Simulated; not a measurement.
Program: an electronic-structure code. Geometries: PBE0-D4/def2-TZVP. ΔE: electronic, gas phase. CCSD(T)/CBS is the MP2 limit (def2-TZVPP, def2-QZVPP) plus CCSD(T) − MP2 in def2-TZVPP, frozen cores. DFT in def2-TZVPP. B3LYP here is the variant with VWN-RPA as its local correlation; programs differ in this. Elements past krypton have def2 core potentials. For Sb outer-core shells are correlated without core-valence functions, which leaves a few kJ/mol of doubt a bond. Each species was taken in one conformer, which may not be the lowest.

`[SiH3][SbH2]` + `O[SiH](Cl)CCl` → `[SiH3][SbH][Cl]` + `O[SiH2]CCl`  (redistribution)

```json
{"level": "PBE-D4", "ΔE (kcal/mol)": "12.0", "difference from CCSD(T)/CBS": "-0.3"}
{"level": "r2SCAN-D4", "ΔE (kcal/mol)": "13.4", "difference from CCSD(T)/CBS": "1.1"}
{"level": "PBE0-D4", "ΔE (kcal/mol)": "13.1", "difference from CCSD(T)/CBS": "0.8"}
{"level": "B3LYP-D4", "ΔE (kcal/mol)": "11.2", "difference from CCSD(T)/CBS": "-1.1"}
{"level": "ωB97X-V", "ΔE (kcal/mol)": "12.8", "difference from CCSD(T)/CBS": "0.5"}
{"level": "ωB97M-V", "ΔE (kcal/mol)": "13.4", "difference from CCSD(T)/CBS": "1.1"}
{"level": "B2PLYP", "ΔE (kcal/mol)": "12.2", "difference from CCSD(T)/CBS": "-0.1"}
{"level": "PBE", "ΔE (kcal/mol)": "11.7", "difference from CCSD(T)/CBS": "-0.6"}
{"level": "r2SCAN", "ΔE (kcal/mol)": "13.3", "difference from CCSD(T)/CBS": "1.0"}
{"level": "PBE0", "ΔE (kcal/mol)": "12.8", "difference from CCSD(T)/CBS": "0.5"}
{"level": "B3LYP", "ΔE (kcal/mol)": "10.7", "difference from CCSD(T)/CBS": "-1.6"}
{"level": "HF/def2-TZVPP", "ΔE (kcal/mol)": "11.4", "difference from CCSD(T)/CBS": "-0.9"}
{"level": "MP2/def2-TZVPP", "ΔE (kcal/mol)": "14.8", "difference from CCSD(T)/CBS": "2.5"}
{"level": "SCS-MP2/def2-TZVPP", "ΔE (kcal/mol)": "13.3", "difference from CCSD(T)/CBS": "1.0"}
{"level": "CCSD/def2-TZVPP", "ΔE (kcal/mol)": "14.1", "difference from CCSD(T)/CBS": "1.8"}
{"level": "CCSD(T)/def2-TZVPP", "ΔE (kcal/mol)": "14.3", "difference from CCSD(T)/CBS": "2.0"}
{"level": "HF/def2-QZVPP", "ΔE (kcal/mol)": "10.7", "difference from CCSD(T)/CBS": "-1.6"}
{"level": "MP2/def2-QZVPP", "ΔE (kcal/mol)": "13.4", "difference from CCSD(T)/CBS": "1.1"}
{"level": "SCS-MP2/def2-QZVPP", "ΔE (kcal/mol)": "12.1", "difference from CCSD(T)/CBS": "-0.2"}
{"level": "HF/CBS(def2)", "ΔE (kcal/mol)": "10.6", "difference from CCSD(T)/CBS": "-1.7"}
{"level": "MP2/CBS(def2)", "ΔE (kcal/mol)": "12.8", "difference from CCSD(T)/CBS": "0.5"}
{"level": "CCSD/CBS(def2)", "ΔE (kcal/mol)": "12.1", "difference from CCSD(T)/CBS": "-0.2"}
{"level": "CCSD(T)/CBS", "ΔE (kcal/mol)": "12.3", "difference from CCSD(T)/CBS": "0"}
```

Largest T1 diagnostic among the species: 0.014.

From PBE to PBE0 (25 % exact exchange), in def2-TZVPP and without D4, ΔE moves by +1.1 kcal/mol. In def2-TZVPP, CCSD(T) changes the Hartree–Fock value by +3.0 kcal/mol (the triples alone add +0.2 kcal/mol) and MP2 changes it by +3.4 kcal/mol.

CCSD(T)/CBS has its own doubt, a few kJ/mol and more with outer-core shells, so smaller differences from it don't rank the levels.

Wall times of runs on species here (7 to 9 atoms): PBE-D4/def2-TZVPP single point (4 runs), 0.85 to 3.9 s each; B3LYP-D4/def2-TZVPP single point (4 runs), 1.3 to 9 s each; B97M-V/def2-TZVPP single point (3 runs), 2.5 to 13 s each; wB97M-V/def2-TZVPP single point (4 runs), 3.3 to 19 s each; PBE0-D4/def2-TZVP relaxation (4 runs), 8 to 55 s each; PBE0-D4/def2-TZVP vibrational analysis (3 runs), 32 s to 2.3 min each. They ran on 2 to 4 threads of various AMD EPYC and Arm Neoverse processors (where recorded). Some hosts were shared, so the times are rough. The program was a development build.
